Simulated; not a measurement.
Consider the redistribution: `C[SiH2][O][ZnH]` + `C=C(F)BCl` → `Cl[BH][ZnH]` + `C=C(F)O[SiH2]C`.

Computed with an electronic-structure code on PBE0-D4/def2-TZVP structures; ΔE is electronic, products minus reactants. CCSD(T)/CBS adds triple-zeta CCSD(T) − MP2 to the extrapolated MP2 energy (def2 sets, frozen cores). Functionals use def2-TZVPP. Scalar relativity is left out up to krypton. One conformer a species, not always the lowest.

CCSD(T)/CBS gives +40.6 kcal/mol.

Problem. Another level gave +41.7 kcal/mol. Which?
A. r2SCAN/def2-TZVPP
B. PBE/def2-TZVPP
C. B2PLYP/def2-TZVPP
D. SCS-MP2/def2-TZVPP

Solution. D. SCS-MP2/def2-TZVPP 41.7, B2PLYP 40.2, r2SCAN 38.1, PBE 35.4 kcal/mol.

Largest T1 diagnostic among the species: 0.015.

CCSD(T)/CBS has its own doubt, a few kJ/mol, so smaller differences from it don't rank the levels.

Wall times of runs on species here: PBE0-D4/def2-TZVP vibrational analysis (3 runs), 55 s to 2.3 min each. They ran on 2 threads of various AMD EPYC and Arm Neoverse processors, plus one NVIDIA H100 GPU for one of the runs. Shared hosts and GPUs; development build.
